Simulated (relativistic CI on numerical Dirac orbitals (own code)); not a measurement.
## Bh101+: computed level list

Calculated at this level of theory: Dirac-Coulomb-Breit CI, KLI orbitals optimised for each configuration, QED by a radiative potential, unscaled Slater integrals (own radial code, finite nucleus).

Configurations in the expansion (outside the closed core 1s2): 2s2 2p2, 2s 2p3, 2p4, 2s2 2p 3s, 2s2 2p 3p, 2s2 2p 3d, 2p3 3s, 2p3 3p, 2s 2p2 3s, 2p3 3d, 2s 2p2 3p, 2s2 2p 4s, 2s 2p2 3d, 2s2 2p 4p, 2s2 2p 4d, 2s2 3s2. Levels of other configurations are missing.

The lowest level is 2s2 2p2 3P_0, with 67 % of that term; Hund's rules for 2s2 2p2 give 3P with J = 0, in agreement.

| No. | Configuration | Term | J | E (eV) | % | Next component (%) | Lifetime (s) | jj configuration (%) |
| --- | --- | --- | --- | --- | --- | --- | --- | --- |
| 1 | 2s2 2p2 | 3P | 0 | 0.0 | 67 | 33 1S |  | 2p1/2^2 (100) |
| 2 | 2s2 2p2 | 3P | 1 | 8708.2 | 100 |  | 2.90e-13 | 2p1/2 2p3/2 (100) |
| 3 | 2s2 2p2 | 1D | 2 | 8719.6 | 66 | 34 3P | 9.93e-12 | 2p1/2 2p3/2 (100) |
| 4 | 2s 2p3 | 3P° | 2 | 9267.5 | 50 | 23 5S° | 1.01e-11 | 2s 2p3/2 (100) |
| 5 | 2s 2p3 | 1P° | 1 | 9422.0 | 33 | 29 3D° | 1.41e-15 | 2s 2p3/2 (100) |
| 6 | 2s2 2p2 | 3P | 2 | 17531.4 | 66 | 33 1D | 8.88e-14 | 2p3/2^2 (99) |
| 7 | 2s2 2p2 | 1S | 0 | 17643.7 | 66 | 33 3P | 8.59e-14 | 2p3/2^2 (99) |
| 8 | 2s 2p3 | 5S° | 2 | 17952.4 | 51 | 45 3D° | 5.56e-15 | 2s 2p1/2 2p3/2^2 (100) |
| 9 | 2s 2p3 | 3D° | 3 | 17992.3 | 100 |  | 5.90e-15 | 2s 2p1/2 2p3/2^2 (100) |
| 10 | 2s 2p3 | 3P° | 0 | 18135.5 | 100 |  | 1.82e-15 | 2s 2p1/2 2p3/2^2 (100) |
| 11 | 2s 2p3 | 1D° | 2 | 18169.3 | 74 | 21 3D° | 9.36e-16 | 2s 2p1/2 2p3/2^2 (100) |
| 12 | 2s 2p3 | 3S° | 1 | 18170.7 | 54 | 43 3D° | 9.33e-16 | 2s 2p1/2 2p3/2^2 (100) |
| 13 | 2s 2p3 | 3P° | 1 | 18177.1 | 64 | 32 1P° | 1.73e-15 | 2s 2p1/2 2p3/2^2 (100) |
| 14 | 2p4 | 3P | 2 | 18761.2 | 66 | 33 1D | 9.54e-16 | 2p3/2^2 (99) |
| 15 | 2p4 | 1S | 0 | 18875.2 | 66 | 34 3P | 9.17e-16 | 2p3/2^2 (99) |
| 16 | 2s2 2p 3s | 3P° | 0 | 26639.5 | 100 |  | 5.70e-16 | 2p1/2 3s (100) |
| 17 | 2s2 2p 3s | 3P° | 1 | 26641.6 | 67 | 33 1P° | 4.95e-16 | 2p1/2 3s (100) |
| 18 | 2s2 2p 3p | 3D | 1 | 26787.9 | 74 | 22 1P | 3.54e-14 | 2p1/2 3p1/2 (100) |
| 19 | 2s 2p3 | 3P° | 2 | 26890.8 | 50 | 21 5S° | 1.86e-15 | 2s 2p3/2^3 (100) |
| 20 | 2s2 2p 3p | 3P | 0 | 26898.7 | 66 | 33 1S | 1.70e-14 | 2p1/2 3p1/2 (98) |
| 21 | 2s 2p3 | 1P° | 1 | 27044.7 | 34 | 27 3D° | 7.80e-16 | 2s 2p3/2^3 (100) |
| 22 | 2s 2p2 3s | 5P | 1 | 27170.9 | 38 | 33 3S | 5.66e-16 | 2s 2p1/2^2 3s (100) |
| 23 | 2s 2p2 3s | 3P | 0 | 27254.5 | 66 | 32 1S | 5.91e-16 | 2s 2p1/2^2 3s (98) |
| 24 | 2s 2p2 3p | 3P° | 1 | 27339.8 | 33 | 19 5D° | 3.21e-16 | 2s 2p1/2^2 3p1/2 (100) |
| 25 | 2s 2p2 3p | 3P° | 0 | 27347.0 | 55 | 38 5D° | 2.93e-14 | 2s 2p1/2^2 3p1/2 (100) |
| 26 | 2p4 | 3P | 1 | 27541.0 | 100 |  | 6.19e-16 | 2p1/2 2p3/2^3 (100) |
| 27 | 2p4 | 1D | 2 | 27552.5 | 67 | 33 3P | 6.26e-16 | 2p1/2 2p3/2^3 (100) |
| 28 | 2s2 2p 3p | 3D | 2 | 29408.2 | 51 | 33 1D | 8.60e-15 | 2p1/2 3p3/2 (100) |
| 29 | 2s2 2p 3p | 3P | 1 | 29411.3 | 50 | 30 3S | 9.52e-15 | 2p1/2 3p3/2 (100) |
| 30 | 2s2 2p 3d | 3F° | 2 | 29506.0 | 75 | 20 1D° | 7.95e-16 | 2p1/2 3d3/2 (100) |

Energies count from the lowest computed level; ° marks odd parity; lifetimes are radiative, by E1, M1, E2, M2 decay to levels of this space only. Filled j subshells are mostly left out of the jj labels.

The mean weight of the leading LS term, summed over parents, in these 30 levels is 65 %, and that of the leading jj configuration (from the same eigenvectors) 100 %, so jj coupling describes them better and the LS labels are nominal.

At this charge energies of transitions that change n are usually good to better than 1 %, and those within a shell (Δn = 0) to a few per cent.

LS names give the leading component of a level, which can be under half, so a name can repeat, a term be missing and a line seem to break the LS rules.

Run time: the run behind this took 0.81 s on one thread (processor not recorded).
